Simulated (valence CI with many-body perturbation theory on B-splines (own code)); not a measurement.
# Bk XC: one-electron terms

Computed by relativistic CI+MBPT: six valence electrons over a frozen Dirac-Fock core [He], a basis of 9 s, 9 p, 8 d, 6 f, 3 g, 1 h functions for each j, with the one-electron correlation potential Σ1 (screened to all orders), the two-electron term Σ2, the three-electron term Σ3, Breit, model QED; selected single and double excitations, second order for the rest, scaled by the run's own slope (own B-spline code, finite nucleus).

No measured spectrum was set against this ion. As an estimate, large intervals hold to a few tenths of a per cent, small ones and those within an open d or f shell to about a per cent. Among the levels kept, up to 1800 cm⁻¹ of a level comes from second order outside the variational space, and about a tenth of that is noise between levels of different J, which matters for small intervals.

These are the spectroscopic orbitals of the CI (the correlating ones are not listed), shaped by the core and the other valence electrons. h is the expectation value of the core's Dirac-Fock operator, without the valence repulsion; Σ1 is computed up to l = 3 at one energy for each symmetry, that of its lowest orbital but kept below the first core excitation, so for empty shells it is not the orbital's own correlation shift; Breit and QED include the response of the core, and the two lowest orbitals of each symmetry also the frequency dependence of Breit exchange, which makes a step in that column.

| Orbital | h (hartree) | Σ1 (cm⁻¹) | Breit (cm⁻¹) | QED (cm⁻¹) | ⟨r⟩ (bohr) |
| --- | --- | --- | --- | --- | --- |
| 2s1/2 | -1379.8 | -1956 | 329497 | 458219 | 0.05098 |
| 3s1/2 | -586.42 | -515 | 87590 | 128314 | 0.1234 |
| 4s1/2 | -319.47 | -203 | 33555 | 51432 | 0.2295 |
| 5s1/2 | -200.02 | -100 | 16463 | 25457 | 0.3688 |
| 2p1/2 | -1368.3 | -6897 | 676838 | 70045 | 0.04083 |
| 3p1/2 | -583.24 | -1651 | 170126 | 14894 | 0.1140 |
| 4p1/2 | -318.18 | -638 | 63549 | 5688 | 0.2207 |
| 5p1/2 | -199.39 | -311 | 30966 | 2768 | 0.3607 |
| 2p3/2 | -1166.1 | -2470 | 156450 | 80830 | 0.05116 |
| 3p3/2 | -523.01 | -614 | 45800 | 21430 | 0.1290 |
| 4p3/2 | -293.16 | -243 | 26528 | 8647 | 0.2409 |
| 5p3/2 | -186.76 | -120 | 13382 | 4328 | 0.3859 |
| 3d3/2 | -521.88 | -253 | 5155 | 665 | 0.1085 |
| 4d3/2 | -292.69 | -114 | 2875 | 709 | 0.2209 |
| 5d3/2 | -186.52 | -59.8 | 1316 | 448 | 0.3665 |
| 3d5/2 | -507.35 | -183 | 1535 | 6150 | 0.1130 |
| 4d5/2 | -286.49 | -81.4 | 866 | 2954 | 0.2265 |
| 5d5/2 | -183.34 | -42.5 | 406 | 1586 | 0.3733 |
| 4f5/2 | -286.3 | -17.1 | 26.9 | -653 | 0.1944 |
| 5f5/2 | -183.25 | -10.0 | 22.5 | -307 | 0.3416 |
| 4f7/2 | -283.4 | -15.1 | 8.3 | 645 | 0.1974 |
| 5f7/2 | -181.76 | -8.7 | 7.0 | 359 | 0.3450 |
| 5g7/2 | -181.74 |  | 0.1 | -220 | 0.3009 |
| 5g9/2 | -180.86 |  | 0.0 | 175 | 0.3031 |

Among the shells of the start configuration 2s2 2p4, Σ1 is largest in size for 2p1/2, where it is 0.0023 % of h.

Lowest root of each symmetry, sizes in configuration state functions:

| J | Parity | Roots | Reference | Variational | Second order | Change by selected CI (cm⁻¹) | Change by second order (cm⁻¹) |
| --- | --- | --- | --- | --- | --- | --- | --- |
| 0 | even | 7 | 30 | 37407 | 73468 | -81084 | -1 |
| 1 | even | 8 | 67 | 59996 | 237153 | -65846 | -126 |
| 2 | even | 9 | 76 | 59990 | 353111 | -78157 | -170 |
| 3 | even | 4 | 53 | 59997 | 379551 | -64013 | -316 |
| 4 | even | 1 | 28 | 43572 | 173283 | -62061 | -29 |
| 0 | odd | 5 | 29 | 37458 | 81224 | -67819 | -3 |
| 1 | odd | 10 | 72 | 59984 | 265550 | -85609 | -224 |
| 2 | odd | 9 | 75 | 59997 | 395208 | -76041 | -643 |
| 3 | odd | 5 | 53 | 59993 | 468692 | -72213 | -596 |
| 4 | odd | 2 | 29 | 58994 | 263214 | -68971 | -58 |
| 5 | odd | 1 | 12 | 44371 | 64762 | -62094 | -22 |

The calculation behind this took 4.7 min (wall time) on one thread of Intel Xeon at 2.3 GHz. The host was shared, so the time is rough.
